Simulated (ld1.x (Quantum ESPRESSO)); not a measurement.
**Building the RRKJ potential for Pr (PBE, scalar-relativistic).**

The input file (ld1.x (Quantum ESPRESSO) 7.5):

```
&input
   title='Pr', zed=59., rel=1, dft='PBE', iswitch=3,
   config='[Xe] 4f3 5d0 6s1.75 6p0',
   nld=4, rlderiv=3.90, eminld=-5.0, emaxld=5.0, deld=0.02
 /
 &inputp
   pseudotype=2, tm=.false., rho0=0.005, lloc=-1, rcloc=1.75,
   nlcc=.true., new_core_ps=.true., rcore=0.85,
   file_pseudopw='Pr.UPF', file_wfcaegen='ae.wfc', file_wfcncgen='nc.wfc', file_beta='beta', file_chi='chi'
 /
4
5S  1  0   2.00   0.00  1.85  1.85  0.0
5P  2  1   6.00   0.00  2.05  2.05  0.0
5D  3  2   0.00   0.00  3.60  3.60  0.0
4F  4  3   3.00   0.00  1.80  1.80  0.0
 &test
   configts(1)='4f3 5s2 5p6 5d0 6s1.75 6p0'
 /
```

Command:

```bash
ld1.x < Pr.in > Pr.out
```

Output (shortened: banner, matrices, multipoles, cross overlaps and the repeated all-electron block are left out):

```
Program LD1 v.7.5
     --------------------------- All-electron run ----------------------------

     Pr
     scalar relativistic calculation

     atomic number is 59.00
     dft =PBE   lsd =0 sic =0 latt =0  beta=0.20 tr2=1.0E-14
     Exchange-correlation= PBE
                           (   1   4   3   4   0   0   0)
     mesh =1255 r(mesh) =  99.23220 a.u. xmin = -7.00 dx = 0.01250
     1 Ry =  13.60569312 eV, c = 137.03599908

     n l     nl                  e(Ry)          e(Ha)          e(eV)
     1 0     1S 1( 2.00)     -3073.6334     -1536.8167    -41818.9131
     2 0     2S 1( 2.00)      -494.5513      -247.2757     -6728.7137
     2 1     2P 1( 6.00)      -442.4990      -221.2495     -6020.5061
     3 0     3S 1( 2.00)      -106.7716       -53.3858     -1452.7013
     3 1     3P 1( 6.00)       -90.2878       -45.1439     -1228.4283
     4 0     4S 1( 2.00)       -21.3010       -10.6505      -289.8144
     4 1     4P 1( 6.00)       -15.9169        -7.9585      -216.5611
     3 2     3D 1(10.00)       -67.1566       -33.5783      -913.7126
     5 0     5S 1( 2.00)        -2.9678        -1.4839       -40.3795
     5 1     5P 1( 6.00)        -1.6777        -0.8388       -22.8262
     4 2     4D 1(10.00)        -8.2196        -4.1098      -111.8339
     4 3     4F 1( 3.00)        -0.1899        -0.0950        -2.5841
     5 2     5D 1( 0.00)        -0.2397        -0.1199        -3.2614
     6 0     6S 1( 1.75)        -0.3352        -0.1676        -4.5603
     6 1     6P 1( 0.00)        -0.1597        -0.0798        -2.1726

     final scf error:  9.0E-15 reached in  34 iterations

     Etot =  -18474.594829 Ry,   -9237.297414 Ha, -251359.667810 eV

     Ekin =   19622.541592 Ry,    9811.270796 Ha,  266978.279197 eV
     Encl =  -44816.768470 Ry,  -22408.384235 Ha, -609763.198571 eV
     Eh   =    7151.082265 Ry,    3575.541132 Ha,   97295.430789 eV
     Exc  =    -431.450215 Ry,    -215.725108 Ha,   -5870.179226 eV

     normalization and overlap integrals

     s(1S/1S) =  1.000000  <r> =   0.0241  <r2> =    0.0008  r(max) =   0.0153
     s(2S/2S) =  1.000000  <r> =   0.1031  <r2> =    0.0125  r(max) =   0.0872
     s(2P/2P) =  1.000000  <r> =   0.0905  <r2> =    0.0100  r(max) =   0.0705
     s(3S/3S) =  1.000000  <r> =   0.2723  <r2> =    0.0847  r(max) =   0.2491
     s(3P/3P) =  1.000000  <r> =   0.2704  <r2> =    0.0848  r(max) =   0.2429
     s(4S/4S) =  1.000000  <r> =   0.6225  <r2> =    0.4371  r(max) =   0.5755
     s(4P/4P) =  1.000000  <r> =   0.6594  <r2> =    0.4944  r(max) =   0.6050
     s(3D/3D) =  1.000000  <r> =   0.2475  <r2> =    0.0722  r(max) =   0.2014
     s(5S/5S) =  1.000000  <r> =   1.5078  <r2> =    2.5568  r(max) =   1.3464
     s(5P/5P) =  1.000000  <r> =   1.7663  <r2> =    3.5451  r(max) =   1.5257
     s(4D/4D) =  1.000000  <r> =   0.7273  <r2> =    0.6139  r(max) =   0.6360
     s(4F/4F) =  1.000001  <r> =   1.2001  <r2> =    2.0923  r(max) =   0.6942
     s(5D/5D) =  1.000000  <r> =   3.1925  <r2> =   12.4544  r(max) =   2.2478
     s(6S/6S) =  1.000000  <r> =   4.3802  <r2> =   21.6739  r(max) =   3.7999
     s(6P/6P) =  1.000000  <r> =   5.8233  <r2> =   38.5182  r(max) =   4.9405

     ------------------------ End of All-electron run ------------------------

     --------------------- Generating NC pseudopotential ---------------------

      Generating local potential from pseudized AE potential:
      Matching radius rcloc =   1.7500

      Local pseudo, rcloc= 1.729 Estimated cut-off energy=     8.28 Ry

      Computing core charge for nlcc:

       r > 0.86 : true rho core
      Core charge pseudized with two Bessel functions
      Integrated core pseudo-charge :  28.74

      Wfc   5S  rcut= 1.864  Estimated cut-off energy=       14.70 Ry
      Using 4 Bessel functions for this wfc, rho(0) = 0.005
      This function has    0 nodes for 0 < r <    1.864

      Wfc   5P  rcut= 2.059  Estimated cut-off energy=       42.27 Ry
      This function has    0 nodes for 0 < r <    2.059

      Wfc   5D  rcut= 3.570  Estimated cut-off energy=       18.32 Ry
      This function has    0 nodes for 0 < r <    3.570

      Wfc   4F  rcut= 1.818  Estimated cut-off energy=       89.89 Ry
      This function has    0 nodes for 0 < r <    1.818

     ------------------- End of pseudopotential generation -------------------

     Computing logarithmic derivative in   3.92055
     Computing logarithmic derivative in   3.92055
     Computing the partial wave expansion
     R is outside the sphere for l=    0 j= 0.00
     R is outside the sphere for l=    1 j= 0.00
     R is outside the sphere for l=    2 j= 0.00
     R is outside the sphere for l=    3 j= 0.00

     ---------------------- Testing the pseudopotential ----------------------

     Pr
     scalar relativistic calculation

     atomic number is 59.00   valence charge is 13.00
     dft =PBE   lsd =0 sic =0 latt =0  beta=0.20 tr2=1.0E-14
     mesh =1255 r(mesh) =  99.23220 xmin = -7.00 dx = 0.01250

     n l     nl             e AE (Ry)        e PS (Ry)    De AE-PS (Ry)
     4 3     4F   1( 3.00)       -0.18993       -0.18993        0.00000
     1 0     5S   1( 2.00)       -2.96784       -2.96784        0.00000
     2 1     5P   1( 6.00)       -1.67769       -1.67769        0.00000
     3 2     5D   1( 0.00)       -0.23971       -0.23971        0.00000
     2 0     6S   1( 1.75)       -0.33517       -0.35555        0.02038  !
     3 1     6P   1( 0.00)       -0.15968       -0.16067        0.00099

     eps = 5.5E-15  iter = 27

     Etot =  -18474.594829 Ry,   -9237.297414 Ha, -251359.667810 eV
     Etotps =  -184.935250 Ry,     -92.467625 Ha,   -2516.172263 eV

     Ekin =      55.036480 Ry,      27.518240 Ha,     748.809461 eV
     Encl =    -206.446174 Ry,    -103.223087 Ha,   -2808.843288 eV
     Ehrt =      79.496865 Ry,      39.748433 Ha,    1081.609952 eV
     Ecxc =    -106.608441 Ry,     -53.304221 Ha,   -1450.481739 eV
     (Ecc =     -90.727414 Ry,     -45.363707 Ha,   -1234.409358 eV)
     Epseu=      -6.413980 Ry,      -3.206990 Ha,     -87.266650 eV

     ---------------------- End of pseudopotential test ----------------------
```

The potential misses its own reference levels by up to 0.3 eV. ld1.x takes every shell without a wave as core, so the model core holds the 6s electrons as well and exchange and correlation see them twice. This cancels in the reference configuration, but the file is broken for other ones, and its errors say nothing about a proper core correction.

Generation and configuration tests took about 2.5 s on one core of a shared server CPU.

Transferability test of the new file with ld1.x, input:

```
&input
   title='Pr', zed=59., rel=1, dft='PBE', iswitch=2,
   config='[Xe] 4f3 5d0 6s1.75 6p0'
 /
 &test
   file_pseudo='Pr.UPF', nconf=8,
   configts(1)='4f3 5s2 5p6 5d0 6s1.75 6p0',
   configts(2)='4f3 5s2 5p6 5d0 6s2 6p0',
   configts(3)='4f3 5s2 5p6 5d0 6s1 6p0',
   configts(4)='4f3 5s2 5p6 5d0 6s0 6p0',
   configts(5)='4f2 5s2 5p6 5d1 6s1 6p0',
   configts(6)='4f2 5s2 5p6 5d0 6s2 6p0',
   configts(7)='4f2 5s2 5p6 5d0 6s0 6p0',
   configts(8)='4f3 5s2 5p6 5d0.5 6s1.5 6p0'
 /
```

```bash
ld1.x < Pr.test.in > Pr.test.out
```

Pseudopotential blocks of its output, shortened (energy terms left out):

```
     ---------------------- Testing the pseudopotential ----------------------

     n l     nl             e AE (Ry)        e PS (Ry)    De AE-PS (Ry)
     4 3     4F   1( 3.00)       -0.18993       -0.18993        0.00000
     1 0     5S   1( 2.00)       -2.96784       -2.96784        0.00000
     2 1     5P   1( 6.00)       -1.67769       -1.67769        0.00000
     3 2     5D   1( 0.00)       -0.23971       -0.23971        0.00000
     2 0     6S   1( 1.75)       -0.33517       -0.35555        0.02038  !
     3 1     6P   1( 0.00)       -0.15968       -0.16067        0.00099

     eps = 5.7E-15  iter = 23

     Etot =  -18474.594830 Ry,   -9237.297415 Ha, -251359.667833 eV
     Etotps =  -184.935250 Ry,     -92.467625 Ha,   -2516.172261 eV

     ---------------------- End of pseudopotential test ----------------------

          ---------------------- Testing the pseudopotential ----------------------

     n l     nl             e AE (Ry)        e PS (Ry)    De AE-PS (Ry)
     4 3     4F   1( 3.00)       -0.09188       -0.08572       -0.00616  !
     1 0     5S   1( 2.00)       -2.86836       -2.86296       -0.00539  !
     2 1     5P   1( 6.00)       -1.57816       -1.57305       -0.00512  !
     3 2     5D   1( 0.00)       -0.14869       -0.14370       -0.00499
     2 0     6S   1( 2.00)       -0.25442       -0.26735        0.01293  !
     3 1     6P   1( 0.00)       -0.09148       -0.08712       -0.00436

     eps = 3.6E-15  iter = 20

     Etot =  -18474.668431 Ry,   -9237.334216 Ha, -251360.669226 eV
     Etotps =  -185.013026 Ry,     -92.506513 Ha,   -2517.230451 eV
     dEtot_ae =      -0.073601 Ry
     dEtot_ps =      -0.077776 Ry,   Delta E=       0.004175 Ry

     ---------------------- End of pseudopotential test ----------------------

          ---------------------- Testing the pseudopotential ----------------------

     n l     nl             e AE (Ry)        e PS (Ry)    De AE-PS (Ry)
     4 3     4F   1( 3.00)       -0.51664       -0.53973        0.02309  !
     1 0     5S   1( 2.00)       -3.29890       -3.31838        0.01948  !
     2 1     5P   1( 6.00)       -2.00786       -2.02593        0.01806  !
     3 2     5D   1( 0.00)       -0.53977       -0.55717        0.01740  !
     2 0     6S   1( 1.00)       -0.59394       -0.64299        0.04905  !
     3 1     6P   1( 0.00)       -0.38207       -0.40579        0.02372  !

     eps = 6.6E-15  iter = 20

     Etot =  -18474.247966 Ry,   -9237.123983 Ha, -251354.948500 eV
     Etotps =  -184.562804 Ry,     -92.281402 Ha,   -2511.104872 eV
     dEtot_ae =       0.346865 Ry
     dEtot_ps =       0.372446 Ry,   Delta E=      -0.025582 Ry

     ---------------------- End of pseudopotential test ----------------------

          ---------------------- Testing the pseudopotential ----------------------

     n l     nl             e AE (Ry)        e PS (Ry)    De AE-PS (Ry)
     4 3     4F   1( 3.00)       -1.01718       -1.09155        0.07437  !
     1 0     5S   1( 2.00)       -3.80489       -3.86450        0.05961  !
     2 1     5P   1( 6.00)       -2.50940       -2.56321        0.05381  !
     3 2     5D   1( 0.00)       -0.99255       -1.04011        0.04756  !
     2 0     6S   1( 0.00)       -0.96939       -1.07677        0.10737  !
     3 1     6P   1( 0.00)       -0.69991       -0.77717        0.07725  !

     eps = 7.3E-15  iter = 20

     Etot =  -18473.466989 Ry,   -9236.733495 Ha, -251344.322773 eV
     Etotps =  -183.708279 Ry,     -91.854139 Ha,   -2499.478468 eV
     dEtot_ae =       1.127841 Ry
     dEtot_ps =       1.226971 Ry,   Delta E=      -0.099130 Ry

     ---------------------- End of pseudopotential test ----------------------

          ---------------------- Testing the pseudopotential ----------------------

     n l     nl             e AE (Ry)        e PS (Ry)    De AE-PS (Ry)
     4 3     4F   1( 2.00)       -0.89661       -0.82061       -0.07600  !
     1 0     5S   1( 2.00)       -3.53923       -3.53093       -0.00830  !
     2 1     5P   1( 6.00)       -2.20092       -2.19471       -0.00621  !
     3 2     5D   1( 1.00)       -0.63059       -0.62667       -0.00392
     2 0     6S   1( 1.00)       -0.63409       -0.69971        0.06562  !
     3 1     6P   1( 0.00)       -0.40494       -0.42075        0.01581  !

     eps = 8.2E-15  iter = 20

     Etot =  -18474.131358 Ry,   -9237.065679 Ha, -251353.361970 eV
     Etotps =  -184.475227 Ry,     -92.237613 Ha,   -2509.913323 eV
     dEtot_ae =       0.463472 Ry
     dEtot_ps =       0.460023 Ry,   Delta E=       0.003449 Ry

     ---------------------- End of pseudopotential test ----------------------

          ---------------------- Testing the pseudopotential ----------------------

     n l     nl             e AE (Ry)        e PS (Ry)    De AE-PS (Ry)
     4 3     4F   1( 2.00)       -1.06497       -0.90195       -0.16302  !
     1 0     5S   1( 2.00)       -3.70415       -3.62978       -0.07437  !
     2 1     5P   1( 6.00)       -2.35289       -2.29239       -0.06050  !
     3 2     5D   1( 0.00)       -0.73855       -0.69948       -0.03908  !
     2 0     6S   1( 2.00)       -0.70215       -0.73822        0.03606  !
     3 1     6P   1( 0.00)       -0.45417       -0.44939       -0.00478

     eps = 4.6E-15  iter = 21

     Etot =  -18474.115159 Ry,   -9237.057580 Ha, -251353.141578 eV
     Etotps =  -184.531109 Ry,     -92.265555 Ha,   -2510.673646 eV
     dEtot_ae =       0.479671 Ry
     dEtot_ps =       0.404141 Ry,   Delta E=       0.075530 Ry

     ---------------------- End of pseudopotential test ----------------------

          ---------------------- Testing the pseudopotential ----------------------

     n l     nl             e AE (Ry)        e PS (Ry)    De AE-PS (Ry)
     4 3     4F   1( 2.00)       -2.18949       -2.20765        0.01816  !
     1 0     5S   1( 2.00)       -4.82032       -4.88625        0.06593  !
     2 1     5P   1( 6.00)       -3.45554       -3.51416        0.05863  !
     3 2     5D   1( 0.00)       -1.75753       -1.79715        0.03962  !
     2 0     6S   1( 0.00)       -1.54450       -1.85973        0.31524  !
     3 1     6P   1( 0.00)       -1.19746       -1.29304        0.09558  !

     eps = 9.3E-15  iter = 14

     Etot =  -18471.881003 Ry,   -9235.940502 Ha, -251322.744337 eV
     Etotps =  -182.072093 Ry,     -91.036047 Ha,   -2477.217029 eV
     dEtot_ae =       2.713827 Ry
     dEtot_ps =       2.863157 Ry,   Delta E=      -0.149330 Ry

     ---------------------- End of pseudopotential test ----------------------

          ---------------------- Testing the pseudopotential ----------------------

     n l     nl             e AE (Ry)        e PS (Ry)    De AE-PS (Ry)
     4 3     4F   1( 3.00)       -0.04841       -0.05473        0.00632  !
     1 0     5S   1( 2.00)       -2.82050       -2.82612        0.00562  !
     2 1     5P   1( 6.00)       -1.53343       -1.53719        0.00375
     3 2     5D   1( 0.50)       -0.12173       -0.12205        0.00032
     2 0     6S   1( 1.50)       -0.23722       -0.25440        0.01718  !
     3 1     6P   1( 0.00)       -0.08256       -0.08138       -0.00118

     eps = 8.1E-16  iter = 22

     Etot =  -18474.613027 Ry,   -9237.306514 Ha, -251359.915416 eV
     Etotps =  -184.948947 Ry,     -92.474473 Ha,   -2516.358612 eV
     dEtot_ae =      -0.018197 Ry
     dEtot_ps =      -0.013697 Ry,   Delta E=      -0.004500 Ry

     ---------------------- End of pseudopotential test ----------------------
```
